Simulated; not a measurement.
Gas-phase electronic energies from the program, PBE0-D4/def2-TZVP geometries. CCSD(T)/CBS is the MP2 limit (def2-TZVPP, def2-QZVPP) plus CCSD(T) − MP2 in def2-TZVPP, frozen cores. This one scheme is used for every species. DFT in def2-TZVPP. B3LYP here is the variant with VWN-RPA as its local correlation; programs differ in this. HSE06 is defined as in plane-wave codes. For Ga outer-core shells are correlated without core-valence functions, which leaves a few kJ/mol of doubt a bond. Scalar relativity is left out up to krypton. One conformer a species, not always the lowest.

`BN[SiH2]C` + `[SiH3][GaH][SH]` → `B[S][GaH][SiH3]` + `C[SiH2]N`  (ligand exchange at a B–N bond)

| level | ΔE (kJ/mol) |
| --- | --- |
| B3LYP-D4 | 62.9 |
| CAM-B3LYP-D4 | 66.7 |
| B3LYP | 66.1 |
| HSE06 | 59.1 |
| CAM-B3LYP | 68.4 |
| CCSD/def2-SVP | 74.5 |
| CCSD/def2-TZVPP | 62.2 |
| HF/CBS(def2) | 67.3 |

Problem. What does CCSD(T)/CBS give? (Estimate.)

Solution. Computed: +59.2 kJ/mol. The listed levels differ from it by 3.7, 7.5, 6.9, -0.1, 9.2, 15.3, 3.0, 8.1 kJ/mol.

Problem. What do rigid-rotor, harmonic-oscillator terms from PBE0-D4/def2-TZVP frequencies (298.15 K, 1 bar) make of the CCSD(T)/CBS value? (Best estimate.)

Solution. Computed: ΔZPE = +0.6 kJ/mol, ΔH = +61.2 kJ/mol, ΔS = -2 J/(mol·K), ΔG = +61.8 kJ/mol. Modes under 50 cm⁻¹ make the entropy rough.

Largest T1 diagnostic among the species: 0.014.

The D4 term adds −3.2 kJ/mol with B3LYP and −1.6 kJ/mol with PBE0; it sums over pairs of atoms, weighted by their polarisabilities, and B3LYP, whose exchange is more repulsive, gets the larger term. Leaving LDA and LC-ωPBE aside and taking each functional with its dispersion term where it has one, the values, not all of them listed here, spread over 10.8 kJ/mol, from revPBE-D4 to CAM-B3LYP-D4. LDA lies +4.4 kJ/mol from PBE without D4.

CCSD(T)/CBS has its own doubt, a few kJ/mol and more with outer-core shells, so smaller differences from it don't rank the levels.

Wall-clock times of runs on species here (8 to 12 atoms): revPBE-D4/def2-TZVPP single point (4 runs), 2.1 to 4.3 s each on 2 threads; CAM-B3LYP-D4/def2-TZVPP single point (4 runs), 3.1 to 8.5 s each on 2 threads; CCSD(T)/def2-QZVPP single point, 17 s on one NVIDIA H100 GPU, with 2 threads; PBE0-D4/def2-TZVP vibrational analysis (4 runs), 69 s to 3.8 min each on 2 threads, plus one NVIDIA H100 GPU for one of the runs. They ran on AMD EPYC 7R13 or Intel Xeon Platinum 8259CL (where recorded). Some hosts and some GPUs were shared with other jobs. The program was a development build.
